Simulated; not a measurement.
Reactions of C3H7NSe, SMILES `CN=C[Se]C`.

Isolated molecules relaxed with PBE0-D4/def2-TZVP; ΔE leaves out vibrations. CCSD(T)/CBS is the MP2 limit (def2-TZVPP, def2-QZVPP) plus CCSD(T) − MP2 in def2-TZVPP, frozen cores. This one scheme is used for every species. Double bonds are as drawn, so ΔE can hold a change between cis and trans. Triplets are unrestricted, without spin–orbit coupling. For Ga, Se outer-core shells are correlated without core-valence functions, which leaves a few kJ/mol of doubt a bond. Scalar relativity is left out up to krypton. Each species was taken in one conformer, which may not be the lowest.

**Question.** Order these by ΔE at CCSD(T)/CBS, lowest first. (An estimate is asked.)
A. `C/N=C\[Se]C` + `C[Si]1([AlH2])CC1` → `C/N=C\[Se][AlH2]` + `C[Si]1(C)CC1`
B. `C/N=C\[Se]C` + `[Cl][GaH2]` → `C[Se][GaH][Cl]` + `C=NC`
C. `C/N=C\[Se]C` + `N[SiH](O)F` → `C[Se][SiH](O)F` + `C/N=C\N`
D. `C/N=C\[Se]C` → `[CH2]` (triplet) + `C[Se]C=N`

**Answer.** A (-142.0 kJ/mol), B (-126.6 kJ/mol), C (+13.2 kJ/mol), D (+427.3 kJ/mol).

Largest T1 diagnostic: 0.013, for `C/N=C\[Se][AlH2]`.

Wall times of runs on species here: PBE0-D4/def2-TZVP vibrational analysis (9 runs), 1.9 s to 5.1 min each. They ran on 2 to 4 threads of various AMD EPYC, Arm Neoverse and Intel Xeon processors (where recorded), plus one NVIDIA H100 GPU for one of the runs. Some shared hosts and GPUs; development build.
